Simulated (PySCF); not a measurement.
PySCF input for CH6O2SSi, SMILES C[Si](O)(O)S, CAM-B3LYP/def2-TZVP. Coordinates come from a PBE0-D3(BJ)/def2-SVP optimisation. One conformer was computed; it need not be the lowest.

```python
import numpy as np
from pyscf import gto, scf, dft, lo
from pyscf.data import radii
from pyscf.prop.polarizability import rks as pol

mol = gto.M(
    atom='''
    C     1.85528212    0.70058645   -0.13385676
    Si    0.08100805    0.19193455   -0.30659998
    O    -0.01148060   -0.66527556   -1.71583202
    O    -0.99286433    1.45215224   -0.42581895
    S    -0.58408785   -0.92878691    1.41249696
    H     2.15078672    1.31650093   -0.99732354
    H     2.01623614    1.28254218    0.78545477
    H     2.51409280   -0.18073685   -0.10521930
    H    -0.88527923   -0.99264717   -1.95098829
    H    -1.23205764    1.90413532    0.38810477
    H     0.55058101   -1.65481985    1.50876823
    ''',
    basis='def2-TZVP',
    charge=0,
    spin=0,
    max_memory=1600,
    verbose=4,
)
mf = dft.RKS(mol, xc='cam-b3lyp').density_fit(auxbasis='def2-universal-jkfit')
mf.grids.level = 3
mf.conv_tol = 1e-10
mf.max_cycle = 100
mf.kernel()
mf.analyze()

# [left out here: the lines that compute and print the populations, bond orders and multipoles]
```

It prints:

```
[...]
MO #134 energy= 2.41279077271909   occ= 0
MO #135 energy= 2.42772259493862   occ= 0
MO #136 energy= 2.43979679071543   occ= 0
MO #137 energy= 2.47680289688631   occ= 0
MO #138 energy= 2.54265385674671   occ= 0
MO #139 energy= 2.55152096991723   occ= 0
MO #140 energy= 2.5887931309324    occ= 0
MO #141 energy= 2.64320363826344   occ= 0
MO #142 energy= 2.66676196841265   occ= 0
MO #143 energy= 2.67797821698229   occ= 0
MO #144 energy= 2.71497589471741   occ= 0
MO #145 energy= 2.78812900291528   occ= 0
MO #146 energy= 2.80837284573232   occ= 0
MO #147 energy= 2.84927686575357   occ= 0
MO #148 energy= 2.91561212646229   occ= 0
MO #149 energy= 2.93680884483329   occ= 0
MO #150 energy= 2.9769462121565    occ= 0
MO #151 energy= 2.9977657250826    occ= 0
MO #152 energy= 3.06486136179841   occ= 0
MO #153 energy= 3.20800504812447   occ= 0
MO #154 energy= 3.21921194833497   occ= 0
MO #155 energy= 3.28946458534933   occ= 0
MO #156 energy= 3.37564263922409   occ= 0
MO #157 energy= 3.40213071124887   occ= 0
MO #158 energy= 3.41694214032313   occ= 0
MO #159 energy= 3.46939003635517   occ= 0
MO #160 energy= 3.48453198964296   occ= 0
MO #161 energy= 3.63704331233269   occ= 0
MO #162 energy= 3.66575528453287   occ= 0
MO #163 energy= 3.70963193038428   occ= 0
MO #164 energy= 3.87865454870745   occ= 0
MO #165 energy= 3.93591386166276   occ= 0
MO #166 energy= 4.28678137807067   occ= 0
MO #167 energy= 4.29192421811624   occ= 0
MO #168 energy= 4.43291099777676   occ= 0
MO #169 energy= 5.19328987359729   occ= 0
MO #170 energy= 5.20187455287479   occ= 0
MO #171 energy= 5.22737505088256   occ= 0
MO #172 energy= 5.23133517232389   occ= 0
MO #173 energy= 5.25271587929575   occ= 0
MO #174 energy= 5.26658145053026   occ= 0
MO #175 energy= 5.31438276835184   occ= 0
MO #176 energy= 5.33040975143934   occ= 0
MO #177 energy= 5.48275165631527   occ= 0
MO #178 energy= 5.49230838681765   occ= 0
MO #179 energy= 5.54278227131121   occ= 0
MO #180 energy= 5.566652881696     occ= 0
MO #181 energy= 6.24246283160697   occ= 0
MO #182 energy= 6.27874948615259   occ= 0
MO #183 energy= 6.42254338809206   occ= 0
MO #184 energy= 6.44886151455364   occ= 0
MO #185 energy= 6.48639199559923   occ= 0
MO #186 energy= 6.57133855427721   occ= 0
MO #187 energy= 6.5992293835014    occ= 0
MO #188 energy= 6.66868707538208   occ= 0
MO #189 energy= 6.67618262313277   occ= 0
MO #190 energy= 6.69138573858929   occ= 0
MO #191 energy= 6.70552621038816   occ= 0
MO #192 energy= 6.90004070143511   occ= 0
MO #193 energy= 7.0552405968254    occ= 0
MO #194 energy= 7.11474044383417   occ= 0
MO #195 energy= 7.15423329825457   occ= 0
MO #196 energy= 8.94842754399762   occ= 0
MO #197 energy= 9.02833857694501   occ= 0
MO #198 energy= 9.22459884305319   occ= 0
MO #199 energy= 11.8486626884367   occ= 0
MO #200 energy= 18.8427105804249   occ= 0
MO #201 energy= 22.2411504552826   occ= 0
MO #202 energy= 43.5014258029924   occ= 0
MO #203 energy= 43.5497639590949   occ= 0
 ** Mulliken pop on meta-lowdin orthogonal AOs  **
 ** Mulliken pop  **
pop of  0 C 1s            1.99988
pop of  0 C 2s            1.07766
pop of  0 C 3s            0.00175
pop of  0 C 4s            0.00306
pop of  0 C 5s            0.00028
pop of  0 C 2px           1.24019
pop of  0 C 2py           1.14734
pop of  0 C 2pz           1.13993
pop of  0 C 3px           0.00180
pop of  0 C 3py           0.00244
pop of  0 C 3pz           0.00207
pop of  0 C 4px           0.00091
pop of  0 C 4py           0.00022
pop of  0 C 4pz           0.00032
pop of  0 C 3dxy          0.00123
pop of  0 C 3dyz          0.00131
pop of  0 C 3dz^2         0.00164
pop of  0 C 3dxz          0.00037
pop of  0 C 3dx2-y2       0.00158
pop of  0 C 4dxy          0.00062
pop of  0 C 4dyz          0.00027
pop of  0 C 4dz^2         0.00018
pop of  0 C 4dxz          0.00048
pop of  0 C 4dx2-y2       0.00018
pop of  0 C 4f-3          0.00034
pop of  0 C 4f-2          0.00008
pop of  0 C 4f-1          0.00126
pop of  0 C 4f+0          0.00004
pop of  0 C 4f+1          0.00022
pop of  0 C 4f+2          0.00003
pop of  0 C 4f+3          0.00064
pop of  1 Si 1s           1.99999
pop of  1 Si 2s           1.99965
pop of  1 Si 3s           0.85549
pop of  1 Si 4s           0.00539
pop of  1 Si 5s           0.00047
pop of  1 Si 2px          1.99986
pop of  1 Si 2py          1.99985
pop of  1 Si 2pz          1.99985
pop of  1 Si 3px          0.63611
pop of  1 Si 3py          0.53541
pop of  1 Si 3pz          0.55681
pop of  1 Si 4px          0.01048
pop of  1 Si 4py          0.00941
pop of  1 Si 4pz          0.01218
pop of  1 Si 5px          0.00179
pop of  1 Si 5py          0.00197
pop of  1 Si 5pz          0.00169
pop of  1 Si 6px          0.00019
pop of  1 Si 6py          0.00018
pop of  1 Si 6pz          0.00015
pop of  1 Si 3dxy         0.00959
pop of  1 Si 3dyz         0.01470
pop of  1 Si 3dz^2        0.01626
pop of  1 Si 3dxz         0.00841
pop of  1 Si 3dx2-y2      0.01607
pop of  1 Si 4dxy         0.00350
pop of  1 Si 4dyz         0.00357
pop of  1 Si 4dz^2        0.00392
pop of  1 Si 4dxz         0.00239
pop of  1 Si 4dx2-y2      0.00268
pop of  1 Si 4f-3         0.00072
pop of  1 Si 4f-2         0.00084
pop of  1 Si 4f-1         0.00143
pop of  1 Si 4f+0         0.00154
pop of  1 Si 4f+1         0.00059
pop of  1 Si 4f+2         0.00040
pop of  1 Si 4f+3         0.00127
pop of  2 O 1s            1.99995
pop of  2 O 2s            1.63031
pop of  2 O 3s            0.00304
pop of  2 O 4s            0.00119
pop of  2 O 5s            0.00011
pop of  2 O 2px           1.58213
pop of  2 O 2py           1.78504
pop of  2 O 2pz           1.72070
pop of  2 O 3px           0.00361
pop of  2 O 3py           0.00550
pop of  2 O 3pz           0.00499
pop of  2 O 4px           0.00040
pop of  2 O 4py           0.00051
pop of  2 O 4pz           0.00116
pop of  2 O 3dxy          0.00156
pop of  2 O 3dyz          0.00309
pop of  2 O 3dz^2         0.00333
pop of  2 O 3dxz          0.00168
pop of  2 O 3dx2-y2       0.00293
pop of  2 O 4dxy          0.00009
pop of  2 O 4dyz          0.00049
pop of  2 O 4dz^2         0.00039
pop of  2 O 4dxz          0.00020
pop of  2 O 4dx2-y2       0.00020
pop of  2 O 4f-3          0.00024
pop of  2 O 4f-2          0.00017
pop of  2 O 4f-1          0.00029
pop of  2 O 4f+0          0.00015
pop of  2 O 4f+1          0.00007
pop of  2 O 4f+2          0.00019
pop of  2 O 4f+3          0.00011
pop of  3 O 1s            1.99995
pop of  3 O 2s            1.62954
pop of  3 O 3s            0.00316
pop of  3 O 4s            0.00108
pop of  3 O 5s            0.00011
pop of  3 O 2px           1.78289
pop of  3 O 2py           1.68286
pop of  3 O 2pz           1.63085
pop of  3 O 3px           0.00610
pop of  3 O 3py           0.00566
pop of  3 O 3pz           0.00372
pop of  3 O 4px           0.00068
pop of  3 O 4py           0.00082
pop of  3 O 4pz           0.00041
pop of  3 O 3dxy          0.00286
pop of  3 O 3dyz          0.00259
pop of  3 O 3dz^2         0.00412
pop of  3 O 3dxz          0.00188
pop of  3 O 3dx2-y2       0.00110
pop of  3 O 4dxy          0.00047
pop of  3 O 4dyz          0.00018
pop of  3 O 4dz^2         0.00032
pop of  3 O 4dxz          0.00018
pop of  3 O 4dx2-y2       0.00021
pop of  3 O 4f-3          0.00020
pop of  3 O 4f-2          0.00023
pop of  3 O 4f-1          0.00034
pop of  3 O 4f+0          0.00003
pop of  3 O 4f+1          0.00011
pop of  3 O 4f+2          0.00007
pop of  3 O 4f+3          0.00023
pop of  4 S 1s            1.99999
pop of  4 S 2s            1.99967
pop of  4 S 3s            1.71187
pop of  4 S 4s            0.00269
pop of  4 S 5s            0.00022
pop of  4 S 2px           1.99986
pop of  4 S 2py           1.99987
pop of  4 S 2pz           1.99988
pop of  4 S 3px           1.44453
pop of  4 S 3py           1.53099
pop of  4 S 3pz           1.61442
pop of  4 S 4px           0.00421
pop of  4 S 4py           0.00587
pop of  4 S 4pz           0.00327
pop of  4 S 5px           0.00038
pop of  4 S 5py           0.00038
pop of  4 S 5pz           0.00052
pop of  4 S 6px           0.00017
pop of  4 S 6py           0.00022
pop of  4 S 6pz           0.00024
pop of  4 S 3dxy          0.00871
pop of  4 S 3dyz          0.00618
pop of  4 S 3dz^2         0.00758
pop of  4 S 3dxz          0.00585
pop of  4 S 3dx2-y2       0.00412
pop of  4 S 4dxy          0.00062
pop of  4 S 4dyz          0.00024
pop of  4 S 4dz^2         0.00045
pop of  4 S 4dxz          0.00052
pop of  4 S 4dx2-y2       0.00014
pop of  4 S 4f-3          0.00037
pop of  4 S 4f-2          0.00045
pop of  4 S 4f-1          0.00093
pop of  4 S 4f+0          0.00018
pop of  4 S 4f+1          0.00013
pop of  4 S 4f+2          0.00024
pop of  4 S 4f+3          0.00007
pop of  5 H 1s            0.85564
pop of  5 H 2s            0.00366
pop of  5 H 3s            0.00227
pop of  5 H 2px           0.00013
pop of  5 H 2py           0.00021
pop of  5 H 2pz           0.00040
pop of  6 H 1s            0.86340
pop of  6 H 2s            0.00337
pop of  6 H 3s            0.00218
pop of  6 H 2px           0.00010
pop of  6 H 2py           0.00020
pop of  6 H 2pz           0.00047
pop of  7 H 1s            0.85993
pop of  7 H 2s            0.00328
pop of  7 H 3s            0.00219
pop of  7 H 2px           0.00037
pop of  7 H 2py           0.00040
pop of  7 H 2pz           0.00001
pop of  8 H 1s            0.62880
pop of  8 H 2s            0.00688
pop of  8 H 3s            0.00584
pop of  8 H 2px           0.00096
pop of  8 H 2py           0.00133
pop of  8 H 2pz           0.00126
pop of  9 H 1s            0.62784
pop of  9 H 2s            0.00682
pop of  9 H 3s            0.00587
pop of  9 H 2px           0.00146
pop of  9 H 2py           0.00121
pop of  9 H 2pz           0.00104
pop of  10 H 1s           0.88306
pop of  10 H 2s           0.00675
pop of  10 H 3s           0.00127
pop of  10 H 2px          0.00313
pop of  10 H 2py          0.00176
pop of  10 H 2pz          0.00061
 [note: PySCF takes these on meta-Lowdin orbitals]
 ** Mulliken atomic charges  **
charge of    0C =     -0.62830
charge of    1Si =      1.28521
charge of    2O =     -0.75381
charge of    3O =     -0.76293
charge of    4S =     -0.35605
charge of    5H =      0.13769
charge of    6H =      0.13028
charge of    7H =      0.13381
charge of    8H =      0.35493
charge of    9H =      0.35575
charge of   10H =      0.10341
Dipole moment(X, Y, Z, Debye):  0.44497,  0.33287,  0.84065
Mulliken charges [-0.4739  0.646  -0.5214 -0.5176 -0.334   0.1422  0.1332  0.1328  0.3244
  0.3224  0.1459] spin [0. 0. 0. 0. 0. 0. 0. 0. 0. 0. 0.]
lowdin charges [-0.4392 -0.28   -0.1023 -0.114   0.1192  0.1381  0.1317  0.1347  0.1818
  0.1789  0.0511] spin [0. 0. 0. 0. 0. 0. 0. 0. 0. 0. 0.]
meta_lowdin charges [-0.6283  1.2852 -0.7538 -0.7629 -0.3561  0.1377  0.1303  0.1338  0.3549
  0.3558  0.1034] spin [0. 0. 0. 0. 0. 0. 0. 0. 0. 0. 0.]
IAO charges [-0.7655  1.4203 -0.8013 -0.8115 -0.3693  0.1659  0.1579  0.1615  0.3721
  0.3736  0.0961] spin [0. 0. 0. 0. 0. 0. 0. 0. 0. 0. 0.]
bond order C1-Si2: Mayer 0.980, Wiberg (Lowdin) 1.195
bond order Si2-O3: Mayer 1.222, Wiberg (Lowdin) 1.661
bond order Si2-O4: Mayer 1.177, Wiberg (Lowdin) 1.641
bond order Si2-S5: Mayer 1.130, Wiberg (Lowdin) 1.538
bond order C1-H6: Mayer 0.946, Wiberg (Lowdin) 0.893
bond order C1-H7: Mayer 0.951, Wiberg (Lowdin) 0.900
bond order C1-H8: Mayer 0.943, Wiberg (Lowdin) 0.896
bond order Si2-H9: Mayer 0.029, Wiberg (Lowdin) 0.109
bond order O3-H9: Mayer 0.880, Wiberg (Lowdin) 1.014
bond order Si2-H10: Mayer 0.029, Wiberg (Lowdin) 0.106
bond order O4-H10: Mayer 0.879, Wiberg (Lowdin) 1.020
bond order S5-H11: Mayer 0.950, Wiberg (Lowdin) 1.015
dipole / D [0.445  0.3329 0.8406] traceless quadrupole (Buckingham) / D A [[ 2.3545 -0.7899  3.7557]
 [-0.7899  2.2915  4.3847]
 [ 3.7557  4.3847 -4.6461]]
ESP charges [-0.8349  0.8536 -0.6602 -0.6497 -0.4209  0.2592  0.181   0.2236  0.4202
  0.4289  0.1991]
Isotropic polarizability 60.2418331764
Polarizability anisotropy 3.2294277914
 [note: PySCF takes this from the diagonal elements alone, so it depends on the axes; the off-diagonal elements (xy 2.38, xz -3.28, yz -5.64 bohr^3) make the rotation-invariant anisotropy much larger]
```

The calculation finished and met its thresholds.
